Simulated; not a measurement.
Isolated molecules relaxed with PBE0-D4/def2-TZVP; ΔE leaves out vibrations. CCSD(T)/CBS adds triple-zeta CCSD(T) − MP2 to the extrapolated MP2 energy (def2 sets, frozen cores). This one scheme is used for every species. DFT in def2-TZVPP. B3LYP here is the variant with VWN-RPA as its local correlation; programs differ in this. One conformer a species, not always the lowest.

Reaction (ligand exchange at the Si–C bond): `C#C[SiH2]P` + H–F → `F[SiH2]P` + `C#C`

```csv
level,ΔE (kJ/mol)
BHLYP-D4,-96.0
ωB97X-V,-94.2
ωB97M-V,-93.7
PBE-QIDH,-85.0
revPBE,-83.6
B3LYP,-98.4
RPA@PBE/def2-TZVPP,-87.9
MP2/CBS(def2),-83.3
```

(1) What does CCSD(T)/CBS give? (Estimate.)

(2) What do rigid-rotor, harmonic-oscillator terms from PBE0-D4/def2-TZVP frequencies (298.15 K, 1 bar) make of the CCSD(T)/CBS value? (Best estimate.)

Largest T1 diagnostic among the species: 0.014.

Results:

(1) The program gave: -87.5 kJ/mol. The listed levels differ from it by -8.5, -6.7, -6.2, 2.5, 3.9, -10.9, -0.4, 4.2 kJ/mol.

(2) Computed: ΔZPE = +3.0 kJ/mol, ΔH = -87.0 kJ/mol, ΔS = -3 J/(mol·K), ΔG = -86.2 kJ/mol.

The D4 term adds +7.3 kJ/mol with B3LYP and +4.2 kJ/mol with PBE0; it sums over pairs of atoms, weighted by their polarisabilities, and B3LYP, whose exchange is more repulsive, gets the larger term. At CCSD(T), def2-SVP lies +4.3 kJ/mol from the extrapolated value and def2-TZVPP +0.5 kJ/mol.

CCSD(T)/CBS has its own doubt, a few kJ/mol and more with outer-core shells, so smaller differences from it don't rank the levels.

Wall times of runs on species here (2 to 9 atoms): CCSD(T)/def2-SVP single point (4 runs), 0.15 to 3.1 s each; wB97X-V/def2-TZVPP single point (4 runs), 0.4 to 10 s each; wB97M-V/def2-TZVPP single point (4 runs), 0.55 to 15 s each; PBE0-D4/def2-TZVP vibrational analysis (4 runs), 1.2 s to 2.7 min each. They ran on 2 threads of Arm Neoverse V1 (where recorded). Some hosts were shared, so the times are rough. The program was a development build.
